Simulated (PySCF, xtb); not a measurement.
B(H)3(SH2) (BH5S), SMILES B.S (of its parts, which are bonded in the computed structure), neutral, multiplicity 1.

Geometry optimised at PBE0-D3(BJ)/def2-TZVP.

The numbers are results of PySCF with IEF-PCM-M06-2X/def2-SVP, not measurements.

The values are the electrostatic part of the solvation free energy, E(continuum) − E(gas) at the gas-phase geometry, in a cavity of scaled van der Waals radii (PySCF's table); cavitation and dispersion terms are not included. In vacuum the orbital gap is 10.54 eV. The dipole moment in vacuum is 4.27 D.

Computed values in water (ε = 78.36), methanol (ε = 32.61), N,N-dimethylformamide (ε = 37.22):
```json
[
 {"solvent": "water", "ε": "78.36", "ΔG(elec) (kcal/mol)": "-8.5", "dipole (D)": "5.41", "gap (eV)": "11.45"},
 {"solvent": "methanol", "ε": "32.61", "ΔG(elec) (kcal/mol)": "-8.2", "dipole (D)": "5.38", "gap (eV)": "11.43"},
 {"solvent": "N,N-dimethylformamide", "ε": "37.22", "ΔG(elec) (kcal/mol)": "-8.3", "dipole (D)": "5.39", "gap (eV)": "11.43"}
]
```

For comparison, GFN2-xTB/ALPB(water) (xtb, at the GFN2-xTB geometry, all terms of that model) gives -10.9 kcal/mol.
